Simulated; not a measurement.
Ionisation ladder of lawrencium, from Lr LXXXIX to Lr CIII. Each ion is in the ground configuration listed by NIST, and IE = E(next ion) - E(this ion), with E = 0 for the bare nucleus. Method: scalar-relativistic Kohn-Sham, LDA (Slater exchange, VWN5 correlation), spin-polarised, spherical densities, finite nucleus; open shells are filled with parallel spins first (spin-orbit coupling, left out, can overturn this in heavy ions); Fermi nuclear charge, rms radius 5.95 fm (estimated from 0.836 A^(1/3) + 0.57 fm); computed with a radial shooting solver on a logarithmic mesh with Libxc functionals.

species,configuration,"IE, Delta-SCF (eV)",-e(HOMO) (eV),HOMO,<r> HOMO (bohr),"IE, NIST (eV)",kind,error (eV)
Lr LXXXIX,[Ne] 3s2 3p3,13765.8,13681.2,3p up,0.121,13300,theory,+465.8
Lr XC,[Ne] 3s2 3p2,13953.1,13868.7,3p up,0.121,15300,theory,-1346.9
Lr XCI,[Ne] 3s2 3p1,14137.3,14054.2,3p up,0.120,15600,theory,-1462.7
Lr XCII,[Ne] 3s2,16098.1,16018.4,3s,0.116,16000,theory,+98.1
Lr XCIII,[Ne] 3s1,16308.8,16228.3,3s up,0.116,16200,theory,+108.8
Lr XCIV,[Ne],34036,33809,2p,0.0455,32400,theory,+1636.0
Lr XCV,[He] 2s2 2p5,34533,34307,2p down,0.0453,32900,theory,+1633.0
Lr XCVI,[He] 2s2 2p4,35020,34799,2p down,0.0452,33400,theory,+1620.2
Lr XCVII,[He] 2s2 2p3,35675,35438,2p up,0.0449,33900,theory,+1775.2
Lr XCVIII,[He] 2s2 2p2,36183,35947,2p up,0.0447,41600,theory,-5416.7
Lr XCIX,[He] 2s2 2p1,36681,36450,2p up,0.0445,42300,theory,-5618.8
Lr C,[He] 2s2,43292,43094,2s,0.0465,43200,theory,+91.7
Lr CI,[He] 2s1,43835,43631,2s up,0.0463,43759,theory,+76.3
Lr CII,[He],170859,170038,1s,0.0114,170116,theory,+743.1
Lr CIII,1s1,173180,172354,1s up,0.0113,172928,theory,+252.1

Reference values: NIST Atomic Spectra Database (exp. = measured, semi-emp. = semi-empirical, theory = theoretical value adopted there). The ionisation energy per charge of the ion left behind rises most, in proportion, at Lr CII ([He]), from 434.01 to 1675.1 eV. Open shells are spherical and high-spin; term and fine-structure splittings are not resolved. Spin-orbit splitting is averaged out at the scalar-relativistic level.

Time and hardware: 15 timed runs behind this needed 0.04 to 0.15 s of wall time each (median 0.11 s), on one thread (processor not recorded).
